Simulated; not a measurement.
Results of a calculation; reference values are marked as such.
The astatine ion At7+, 78 electrons, occupied as [Xe] 4f14 5d10. Level of theory: Dirac Kohn-Sham, relativistic LDA (MacDonald-Vosko exchange, VWN5 correlation), spin-unpolarised, spherical densities, finite nucleus; Fermi nuclear charge, rms radius 5.5391 fm (a radial shooting solver on a logarithmic mesh with Libxc functionals).

X-ray form factor f0, the Fourier transform of the density (f0(0) = 78):

| sin(theta)/lambda (1/angstrom) | f0 (electrons) |
|---|---|
| 0.05 | 77.510 |
| 0.1 | 76.086 |
| 0.15 | 73.851 |
| 0.2 | 70.988 |
| 0.25 | 67.707 |
| 0.3 | 64.212 |
| 0.4 | 57.257 |
| 0.5 | 51.035 |
| 0.6 | 45.823 |
| 0.8 | 37.880 |
| 1 | 31.857 |
| 1.25 | 25.816 |
| 1.5 | 21.237 |
| 2 | 15.903 |

Cost: the run behind this took 0.12 s on one thread (processor not recorded).
